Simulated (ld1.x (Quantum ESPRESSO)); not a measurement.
## Logarithmic derivatives: francium (Fr), PAW

francium, PAW, made with ld1.x (Quantum ESPRESSO) 7.5 (LDA (PZ), non-relativistic). Core [Xe] 4f14 5d10, reference 6s2 6p6 6d0 7s1 7p0. Waves: 6s (bound): rcut 2.50, rcutus 3.00 bohr; 7s (bound): rcut 2.50, rcutus 3.00 bohr; 6p (bound): rcut 3.00, rcutus 3.20 bohr; 7p (bound, empty): rcut 3.00, rcutus 3.20 bohr; 6d (bound, empty): rcut 3.65, rcutus 4.70 bohr; 6d channel at 1.7 Ry: rcut 3.65, rcutus 4.70 bohr. Local part: all-electron potential smoothed inside 3.30 bohr (lloc = -2). Core correction: Bessel-smoothed model core inside 2.50 bohr. Augmentation charge: BESSEL, radius 2.60 bohr.

The phase is arctan(r·u′/u) with u = r·R(r), unwrapped; energies in Ry, scanned from -4 to 5 Ry. A pole is an energy at which the radial function vanishes at the test radius. The pseudo phase is shifted by a multiple of π to meet the all-electron one at the reference energy, and phase errors are pseudo minus all-electron; the curves can meet again beyond the range given. Levels narrower than the energy grid can be missing from the lists of poles.

```
channel  radius (bohr)  reference energy (Ry)  poles, all-electron      poles, pseudo  unbroken range about the reference energy with phases within 0.05 rad  phase error 1 Ry above the reference energy (rad)
      s           5.09                  -0.15    -1.68, 0.52, 3.06  -1.68, 0.51, 2.87                                                              below 1.4                                             -0.002
      p           5.09                  -0.06    -0.91, 0.96, 3.63  -0.91, 0.95, 3.28                                                              below 1.8                                             -0.001
      d           5.09                  -0.07     0.16, 1.93, 4.80   0.16, 1.93, 4.76                                                              below 0.8                                             -0.052
```

Phases in the d channel:

| E (Ry) | all-electron | pseudo |
| --- | --- | --- |
| -4.00 | 1.472 | 1.472 |
| -3.52 | 1.465 | 1.465 |
| -3.04 | 1.457 | 1.457 |
| -2.56 | 1.446 | 1.446 |
| -2.08 | 1.432 | 1.432 |
| -1.60 | 1.412 | 1.412 |
| -1.12 | 1.378 | 1.378 |
| -0.64 | 1.303 | 1.302 |
| -0.16 | 0.631 | 0.629 |
| 0.32 | -1.703 | -1.707 |
| 0.80 | -2.438 | -2.477 |
| 1.28 | -4.488 | -4.490 |
| 1.76 | -4.679 | -4.679 |
| 2.24 | -4.768 | -4.769 |
| 2.72 | -4.890 | -4.899 |
| 3.20 | -5.964 | -6.279 |
| 3.68 | -7.660 | -7.676 |
| 4.16 | -7.787 | -7.792 |
| 4.64 | -7.840 | -7.844 |

The run behind this took 1.9 s (wall time) on one thread (processor not recorded).
